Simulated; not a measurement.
Basis-set extrapolation for C3H7BS (PBE0-D4/def2-TZVP geometry, frozen core). Multiplicity 1, RHF reference.

```
                      def2-TZVPP   def2-QZVPP
                 HF  -539.921211  -539.938934
    MP2 correlation    -0.800665    -0.854175
CCSD(T) correlation    -0.885059      not run
```

Energies in hartree. Use E(X) = E(∞) + A·exp(−7.88·√X) for Hartree–Fock and E(X) = E(∞) + B·X^(−2.97) for correlation, with X = 3 and 4, and add CCSD(T) minus MP2 of the smaller set to the MP2 limit.

Task: What is the CCSD(T) energy at the basis-set limit?

Result: HF limit: -539.938934 + (-0.017723) × 0.13774 = -539.94138. MP2 limit: -0.854175 + (-0.053510) × 0.74074 = -0.89381. Higher-order term: -0.885059 − (-0.800665) = -0.08439. Total: -540.91958 hartree, 297.5 kJ/mol below CCSD(T)/def2-TZVPP.

Wall times of runs on this molecule (12 atoms): PBE0-D4/def2-TZVPP single point, 3.4 s; PBE0-D4/def2-TZVP vibrational analysis, 3.1 min. They ran on 4 threads (processor not recorded). The program was a development build.
